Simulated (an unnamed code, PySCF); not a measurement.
Molecule: SiH2Cl2 (charge 0, triplet). SMILES of the parent species: Cl[SiH2]Cl
Geometry from a B3LYP-D3(BJ)/def2-TZVP (unnamed code) optimisation:
```
Si
H 1 1.4834
H 1 1.5861 2 104.95
Cl 3 1.9540 1 88.90 2 -88.38
Cl 1 2.0918 2 107.38 3 103.38
```
Charge 0, spin multiplicity 3.

Dipole moments at this geometry, in debye (magnitudes).

| level | program | dipole (D) |
|---|---|---|
| BLYP/def2-TZVPD | unnamed code | 0.66 |
| revPBE/def2-TZVPD | unnamed code | 0.64 |
| M06-L/def2-TZVPD | PySCF | 0.58 |
| BHLYP/def2-TZVPD | unnamed code | 0.65 |
| TPSSh/def2-TZVPD | PySCF | 0.60 |
| PW6B95/def2-TZVPD | PySCF | 0.60 |
| MN15/def2-TZVPD | PySCF | 0.64 |
| CAM-B3LYP/def2-TZVPD | PySCF | ___ |
| LC-wPBE/def2-TZVPD | unnamed code | 0.64 |
| CCSD(T)/aug-cc-pV(D+d)Z | unnamed code | ___ |

Question: Some entries are withheld; supply them.

Answer: 
- CAM-B3LYP/def2-TZVPD, dipole (D): 0.61
- CCSD(T)/aug-cc-pV(D+d)Z, dipole (D): 0.60
